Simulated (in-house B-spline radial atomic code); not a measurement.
# TDHF excitations of Ra8+

Method: TDHF. Computed with a B-spline radial code for spherical atoms: linear response of the closed shell [Xe] 4f14 5d10 6s2 with bare exchange (time-dependent Hartree-Fock); scalar-relativistic (spin-free one-electron X2C), finite nucleus, no spin-orbit coupling, no double excitations, S, P, D and F terms only; shells from n = 4 respond. Only terms of natural parity with L up to 3 were computed.

Spin-orbit coupling is strong here, so these LS terms don't match observed levels.

Command:
```bash
python run_td.py task.json out
```
Settings (radii: box in bohr, nucleus in fm):
```
Z                        88
electrons                80
configuration            [Xe] 4f14 5d10 6s2
hamiltonian              x2c
method                   hf
box_radius               11.59
rms_radius               5.7211
intervals                68
```

Cost of the run: 5.6 s on 1 thread of Arm Neoverse N1, with other jobs on the host.

The lowest states, in the order of their Tamm-Dancoff energies; the method's threshold (minus the highest occupied level) is 124.72 eV. Labels give the largest channel, * marks a mixed state, and oscillator strengths are full-response dipole values. Energies in eV:

```csv
state,full response,Tamm-Dancoff,oscillator strength
6s → 6p 3P,19.330,19.663,-
6s → 6p 1P,24.335,24.822,1.84
6s → 5f 3F,?,?,-
6s → 5f 1F,39.33,39.42,-
6s → 6d 3D,48.30,48.32,-
6s → 6d 1D,49.85,49.90,-
6s → 7s 3S,56.42,56.43,-
6s → 7s 1S,57.60,57.66,-
6s → 7p 3P*,65.80,65.85,-
6s → 7p 1P,66.46,66.49,0.17
5d → 6p 3P*,?,?,-
5d → 6p 3F,67.10,67.26,-
5d → 6p 1F,67.95,68.04,-
5d → 6p 1P,68.87,68.97,1.18
6s → 6f 3F,73.78,73.80,-
6s → 6f 1F,73.97,73.98,-
```

(1) Where does 6s → 5f 3F lie?

(2) Where does 5d → 6p 3P lie?

(3) How large is the singlet-triplet splitting of 6s → 6p (P terms) in Tamm-Dancoff?

(4) What polarisabilities and dispersion coefficient does the method give?

Answers

(1) At 37.56 eV in full response, 37.73 eV in Tamm-Dancoff.

(2) At 66.56 eV in full response, 66.60 eV in Tamm-Dancoff.

(3) 5.16 eV, from the unrounded values.

(4) Dipole 3.511 bohr³, quadrupole 4.386 bohr⁵, C6 13.67 hartree·bohr⁶ for two such species.
